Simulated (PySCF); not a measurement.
Problem. Write Cartesian coordinates for `[SiH3][SiH2]OCC` as optimised with PBE0-D3(BJ)/def2-SVP.

Solution. 
```
atom  x, y, z in Å
C1    -2.4613    0.9852   -0.1099
C2    -1.6105   -0.2431    0.1063
O3    -0.2498    0.0994   -0.0295
Si4    0.9969   -0.9932    0.1673
Si5    2.9713    0.2164   -0.1607
H6    -3.5299    0.7418   -0.0101
H7    -2.2086    1.7615    0.6274
H8    -2.2890    1.3993   -1.1144
H9    -1.8002   -0.6659    1.1127
H10   -1.8822   -1.0294   -0.6252
H11    0.8760   -2.1198   -0.8170
H12    0.9545   -1.6021    1.5386
H13    3.0669    1.3278    0.8344
H14    4.1506   -0.6886    0.0133
H15    3.0060    0.7929   -1.5394
```

Orientation and origin are arbitrary. Atoms count from 1 in this order. The 5 heavy atoms lie in one plane (0.007 Å rms). Si4 (oxygen-bound silicon) is distorted tetrahedral (angles from 106.0° to 111.4°). Si5 (SiH3 silicon) is tetrahedral (angles from 108.8° to 110.4°).

Bonds between heavy atoms (Å): C1–C2 1.510, C2–O3 1.410, O3–Si4 1.669, Si4–Si5 2.339.

Level of theory: PySCF 2.14.0, PBE0-D3(BJ)/def2-SVP geometry optimisation, gas phase.

PBE0-D3(BJ)/def2-SVP frequencies: not computed here. The numbers are those of one conformer (C1–C2–O3–Si4 179°, C2–O3–Si4–Si5 -179°).

The run took 38 s of wall time on one thread, Arm Neoverse V1 (aarch64), no GPU, on a shared host, and the process peaked at 0.49 GiB of memory. That covers the optimisation of the geometry.
